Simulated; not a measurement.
Reactions of C4H6, SMILES `C=CC=C`.

Gas-phase electronic energies from the program, PBE0-D4/def2-TZVP geometries. CCSD(T)/CBS adds triple-zeta CCSD(T) − MP2 to the extrapolated MP2 energy (def2 sets, frozen cores). This one scheme is used for every species. DFT in def2-TZVPP. B3LYP here is the variant with VWN-RPA as its local correlation; programs differ in this. Elements past krypton have def2 core potentials. For Ge, I, Se outer-core shells are correlated without core-valence functions, which leaves a few kJ/mol of doubt a bond. Scalar relativity is left out up to krypton. Each species was taken in one conformer, which may not be the lowest.

```tsv
reaction	CCSD(T)/CBS(def2) (kcal/mol)
`C=CC=C` + `B[NH][GeH3]` → `B[N]([GeH3])C=C` + `C=C`	?
`C=CC=C` + HI → `C=CI` + `C=C`	8.7
`C=CC=C` + `BNC` → `BN(C)C=C` + `C=C`	5.5
`C=CC=C` + `O[SiH2][SeH]` → `C=C[Se][SiH2]O` + `C=C`	7.6
```

Problem. Fill in the missing values. (Estimate.)

Solution. Computed: `C=CC=C` + `B[NH][GeH3]` → `B[N]([GeH3])C=C` + `C=C`: +7.5 kcal/mol.

Largest T1 diagnostic: 0.013, for `B[N]([GeH3])C=C`.

Wall-clock times of runs on species here: PBE0-D4/def2-TZVP vibrational analysis (8 runs), 3.6 s to 2.3 min each. They ran on 2 to 4 threads of various AMD EPYC, Arm Neoverse and Intel Xeon processors (where recorded). Some shared hosts; development build.
